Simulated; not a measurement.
Reaction (ligand exchange at a B–C bond): `B[CH](Cl)[GeH3]` + `NCS` → `BNCS` + `Cl[CH2][GeH3]`

Computed with an electronic-structure code on PBE0-D4/def2-TZVP structures; ΔE is electronic, products minus reactants. CCSD(T)/CBS adds triple-zeta CCSD(T) − MP2 to the extrapolated MP2 energy (def2 sets, frozen cores). DFT in def2-TZVPP. For Ge outer-core shells are correlated without core-valence functions, which leaves a few kJ/mol of doubt a bond. Scalar relativity is left out up to krypton. Each species was taken in one conformer, which may not be the lowest.

```json
{"level": "ωB97M-V", "ΔE (kJ/mol)": "-136.7"}
{"level": "MP2/def2-QZVPP", "ΔE (kJ/mol)": "-135.6"}
{"level": "MP2/CBS(def2)", "ΔE (kJ/mol)": "-134.3"}
{"level": "CCSD/CBS(def2)", "ΔE (kJ/mol)": "-135.6"}
```

(1) What does CCSD(T)/CBS give? (Estimate.)

Largest T1 diagnostic among the species: 0.013.

Results:

(1) The calculation gave: -135.1 kJ/mol. The listed levels differ from it by -1.6, -0.5, 0.8, -0.5 kJ/mol.

The D4 term adds +3.3 kJ/mol with B3LYP and +1.6 kJ/mol with PBE0; it sums over pairs of atoms, weighted by their polarisabilities, and B3LYP, whose exchange is more repulsive, gets the larger term. In def2-TZVPP, CCSD(T) changes the Hartree–Fock value by +5.8 kJ/mol (the triples alone add +0.5 kJ/mol) and MP2 changes it by +6.6 kJ/mol.

B3LYP here is the variant with VWN-RPA as its local correlation; programs differ in this.

CCSD(T)/CBS has its own doubt, a few kJ/mol and more with outer-core shells, so smaller differences from it don't rank the levels.

Wall-clock times of runs on species here (8 to 10 atoms): PBE0-D4/def2-TZVPP single point (4 runs), 1.8 to 4.1 s each on 2 to 4 threads; wB97M-V/def2-TZVPP single point (4 runs), 7 to 15 s each on 2 to 4 threads; PBE0-D4/def2-TZVP relaxation (4 runs), 16 to 51 s each on 2 to 4 threads; PBE0-D4/def2-TZVP vibrational analysis (3 runs), 53 s to 2.9 min each on 2 threads. They ran on various Arm Neoverse and Intel Xeon processors. The hosts were shared, so the times are rough. The program was a development build.
